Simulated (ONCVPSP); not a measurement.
Cm, ONCV: configuration errors across variants

ONCVPSP 4.0.1 input, shortened (lines: element, Z, core and valence counts, functional; n l f; lmax; l rc ep ncon nbas qcut; lloc lpopt rc5 dvloc0; l nproj debl; icmod fcfact rcfact), PBEsol, scalar-relativistic:

```
  Cm 96.00   13    5  -116133      upf
    1    0    2.00
    2    0    2.00
    2    1    6.00
    3    0    2.00
    3    1    6.00
    3    2   10.00
    4    0    2.00
    4    1    6.00
    4    2   10.00
    4    3   14.00
    5    0    2.00
    5    1    6.00
    5    2   10.00
    5    3    7.00
    6    0    2.00
    6    1    6.00
    6    2    1.00
    7    0    2.00
    3
    0    1.90    0.00    4    7    5.30
    1    2.50    0.00    4    9    4.70
    2    3.20    0.00    4    9    5.60
    3    1.20    0.00    4    8   10.20
    4    5    1.00    0.00
    0    2    0.60
    1    1    3.30
    2    1    2.50
    3    3    0.80
    3    3.25    1.25
```

All-electron excitation energies from the reference (eV): (1) 5f7 6s2 6p6 6d1 7s1 7.179; (2) 5f7 6s2 6p6 6d1 7s0 19.986; (3) 5f6 6s2 6p6 6d2 7s1 13.990.

3 further variants failed, have other tests or too few solved ones, and are left out.

A true bound ghost makes a file unfit for plane-wave use even where its test errors are small: the radial tests pick states by their node count and pass the ghost by.

Errors AE − PS in meV (a dash: test not solved or not reliable):

```csv
change,(1),(2),(3),bound ghosts,GHOST(+) flags above zero
base,-4.4,-12,+30,"s, p, d, f",none
"core correction Teter function, fcfact 2.2, rcfact 1.25",-4.4,-12,+33,"s, p, d, f",none
f: qcut 8.6,-4.4,-12,+41,"s, p, d, f",none
p: nbas 7,-4.4,-12,+28,"s, p, d, f",none
core correction none,-4.4,-12,+45,"s, p, d, f",none
"local potential polynomial inside 1.05 bohr (lpopt 5, dvloc0 6 Ha)",-4.0,-9.4,-18,"s, p, f",d
```

Give the same row for: s: qcut 4.2; p: qcut 3.7; d: qcut 4.4; f: qcut 8.

-4.7, -14, +35; bound ghosts: s, p, d, f; GHOST(+) flags above zero: none.

Run times: 7 timed runs behind this took 5 to 7.9 s of wall time each (median 7.9 s), on one thread (processor not recorded).
